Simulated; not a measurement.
The numbers below are computed, except where a source is named.
Neutral protactinium inside a hard spherical wall (all orbitals vanish at R), configuration held at [Rn] 5f2 6d1 7s2 and not refilled when levels cross. Code: a radial shooting solver on a logarithmic mesh with Libxc functionals. Model: scalar-relativistic Kohn-Sham, LDA (Slater exchange, VWN5 correlation), spin-polarised, spherical densities, finite nucleus; open shells are filled with parallel spins first (spin-orbit coupling, left out, can overturn this in heavy ions); Fermi nuclear charge, rms radius 5.6995 fm. Eigenvalues in eV for spin up, with the zero of energy where the potential of the charges vanishes at infinity; a dash marks a level that is unbound or too diffuse for the functional's potential to be trusted. A positive occupied level is held by the wall or, in an anion where self-interaction has pushed it up, behind a barrier. The pressure on the wall is -dE/dV.

R (bohr)  E (hartree)  kinetic (hartree)    e(6p)   e(7s)   e(5f)   e(6d)  e(7p, empty)  e(7d, empty)  pressure (GPa)
free      -27177.0616          31769.419  -22.961  -4.516  -2.925  -2.794        -1.326             -               0
15        -27177.0616          31769.420  -22.959  -4.515  -2.923  -2.792        -1.313         1.097        0.000161
7         -27177.0096          31769.751  -21.632  -3.189  -1.568  -1.548         1.359         8.969            2.46
5         -27176.6577          31771.361  -18.308   2.331   2.074   2.352        10.437        25.236            41.5
4         -27175.7387          31775.293  -13.531  13.553   7.572   9.030        26.845        49.358             251
3         -27171.4326          31792.326    1.544  54.024  23.412  31.149        78.994        116.32            2370
2.5       -27163.7209          31820.018   23.285  111.77  42.370  62.532        147.88        198.18            9200
1.5       -27054.7081          32163.964   273.60  643.29  191.21  369.86        735.90        834.06          347000

Time and hardware: 8 timed runs behind this took 0.22 to 0.26 s of wall time each (median 0.24 s), on one thread (processor not recorded).
